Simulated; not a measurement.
Ionisation ladder of nobelium, from No44+ to No65+. Each ion is in the ground configuration listed by NIST, and IE = E(next ion) - E(this ion). All-electron calculation, Dirac Kohn-Sham, PBE, spin-unpolarised, spherical densities, point nucleus; open shells are shared between the two j in proportion to 2j + 1. Program: a radial shooting solver on a logarithmic mesh with Libxc functionals.

species   configuration  E (hartree)  IE, Delta-SCF (eV)  IE, NIST (eV)    kind  error (eV)
No44+    [Kr] 4d10 4f12  -35703.8125              2246.6           2110  theory      +136.6
No45+    [Kr] 4d10 4f11  -35621.2514              2327.0           2200  theory      +127.0
No46+    [Kr] 4d10 4f10  -35535.7371              2408.4           2290  theory      +118.4
No47+     [Kr] 4d10 4f9  -35447.2313              2490.8           2380  theory      +110.8
No48+     [Kr] 4d10 4f8  -35355.6962              2574.3           2470  theory      +104.3
No49+     [Kr] 4d10 4f7  -35261.0942              2658.7           2570  theory       +88.7
No50+     [Kr] 4d10 4f6  -35163.3881              2744.2           2680  theory       +64.2
No51+     [Kr] 4d10 4f5  -35062.5409              2830.7           2760  theory       +70.7
No52+     [Kr] 4d10 4f4  -34958.5157              2918.1           2860  theory       +58.1
No53+     [Kr] 4d10 4f3  -34851.2763              3006.6           2950  theory       +56.6
No54+     [Kr] 4d10 4f2  -34740.7865              3096.0           3050  theory       +46.0
No55+     [Kr] 4d10 4f1  -34627.0103              3186.4           3140  theory       +46.4
No56+         [Kr] 4d10  -34509.9125              3667.5           3627  theory       +40.5
No57+          [Kr] 4d9  -34375.1355              3751.6           3705  theory       +46.6
No58+          [Kr] 4d8  -34237.2669              3836.3           3790  theory       +46.3
No59+          [Kr] 4d7  -34096.2859              3921.5           3878  theory       +43.5
No60+          [Kr] 4d6  -33952.1716              4007.4           3962  theory       +45.4
No61+          [Kr] 4d5  -33804.9039              4093.7           4045  theory       +48.7
No62+          [Kr] 4d4  -33654.4626              4180.6           4234  theory       -53.4
No63+          [Kr] 4d3  -33500.8282              4268.0           4320  theory       -52.0
No64+          [Kr] 4d2  -33343.9819              4355.9           4413  theory       -57.1
No65+          [Kr] 4d1  -33183.9052              4444.3           4500  theory       -55.7

Reference values: NIST Atomic Spectra Database (exp. = measured, semi-emp. = semi-empirical, theory = theoretical value adopted there). The ionisation energy per charge of the ion left behind rises most, in proportion, at No56+ ([Kr] 4d10), from 56.900 to 64.342 eV. Spin polarisation and multiplet splitting are left out, so open shells lie too high by an amount that depends on their filling. Sharing an open shell by 2j + 1 raises it above the true ground level by a part of the spin-orbit splitting, which enters the differences from NIST.

Beside tabulated values, note that spin-unpolarised runs miss the spin-polarisation part of the exchange energy of open shells.

Timing: 23 timed runs behind this took 0.1 to 0.15 s of wall time each (median 0.13 s), on one thread (processor not recorded).
